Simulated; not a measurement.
Question: Isoelectronic series with 83 electrons, each ion in its NIST ground configuration. Method: scalar-relativistic Kohn-Sham, PBE, spin-unpolarised, spherical densities, finite nucleus; Fermi nuclear charge, rms radius of each element as measured or else 0.836 A^(1/3) + 0.57 fm; computed with a radial shooting solver on a logarithmic mesh with Libxc functionals. Total energies (hartree) and mean radii <r> (bohr):

| ion | configuration | E (hartree) | 6p | 6s | 5d |
|---|---|---|---|---|---|
| Bi | [Hg] 6p3 | -21524.2697 | 3.060 | 2.174 | 1.235 |
| Po+ | [Hg] 6p3 | -22185.1036 | 2.624 | 2.016 | 1.172 |
| At2+ | [Hg] 6p3 | -22858.8643 | 2.355 | 1.885 | 1.118 |
| Rn3+ | [Hg] 6p3 | -23545.1112 | 2.161 | 1.775 | 1.069 |
| Fr4+ | [Hg] 6p3 | -24244.7306 | 2.009 | 1.680 | 1.026 |
| Ra5+ | [Hg] 6p3 | -24957.4607 | 1.886 | 1.598 | 0.9870 |
| Ac6+ | [Hg] 6p3 | -25683.7614 | 1.782 | 1.525 | 0.9515 |
| Th7+ | [Hg] 6p3 | -26422.9827 | 1.692 | 1.460 | 0.9191 |
| Pa8+ | [Hg] 6p3 | -27176.5815 | 1.614 | 1.401 | 0.8892 |
| U9+ | [Hg] 6p3 | -27943.0189 | 1.544 | 1.348 | 0.8616 |
| Np10+ | [Hg] 5f1 6p2 | -28724.4111 | 1.492 | 1.307 | 0.8395 |
| Am12+ | [Hg] 5f1 6p2 | -30328.9239 | 1.383 | 1.219 | 0.7930 |

Estimate the row of Pu11+ ([Hg] 5f1 6p2).

Answer: E (hartree) -29519.1146; 6p 1.435; 6s 1.261; 5d 0.8155.

Timing: 13 timed runs behind this took 0.22 to 0.25 s of wall time each (median 0.23 s), on one thread (processor not recorded).
